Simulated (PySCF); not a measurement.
## Computed properties of C3H8GeO, SMILES C/C=C/[O][GeH3]

C3H8GeO, SMILES C/C=C/[O][GeH3]. Coordinates come from a B3LYP-D3(BJ)/def2-SVP optimisation. The structure was generated by enumeration; whether it is a known compound was not checked. Other conformers were not sampled. All values are computed for the isolated molecule unless a solvent is named; none is compared with measurement here.

**Structure.** All 33 harmonic modes at B3LYP-D3(BJ)/def2-SVP (PySCF) are real, so it is a minimum. With heavy atoms numbered as in [CH3:1]/[CH:2]=[CH:3]/[O:4][GeH3:5], the shortest bond between them is C2–C3 at 1.338 Å and the longest O4–Ge5 at 1.803 Å.

**Vibrations.** The strongest infrared lines (harmonic, unscaled, degenerate partners summed) lie at 1211 cm⁻¹ (353 km/mol, C 45 %, O 40 %, H 15 %), 854 cm⁻¹ (174 km/mol, H 96 %), 1751 cm⁻¹ (134 km/mol, C 90 %, H 10 %). The softest mode is at 43 cm⁻¹ and the zero-point energy is 61.1 kcal/mol.

**Electronic structure.** HF/def2-TZVP (PySCF) places the frontier levels at -8.76 and 3.31 eV, a gap of 12.07 eV, and gives a dipole moment of 1.64 D and a mean polarisability of 69.0 bohr³. PBE/def2-TZVP (PySCF) at the same geometry gives -5.08 and -0.78 eV, so its gap is 7.77 eV narrower. An orbital gap is neither the optical nor the fundamental gap.

**Excitations.** TDA-B3LYP/def2-SVPD (PySCF) has S1 at 4.82 eV (257 nm, f = 0.006, weak); the most intense of the 10 singlets computed lies at 7.16 eV (f = 0.21). T1 (TDA) is at 4.07 eV, 0.75 eV under S1. TDA-PBE/def2-SVPD (PySCF) puts S1 at 4.25 eV. No vertical singlet excitation falls in the visible range (under 3.1 eV).

**NMR.** GIAO shifts at KT2/pcSseg-1 (PySCF) (non-relativistic, atoms alike by connectivity averaged): ¹³C from 17.5 to 146.7 ppm against TMS; ¹H from 2.0 to 6.6 ppm against TMS.
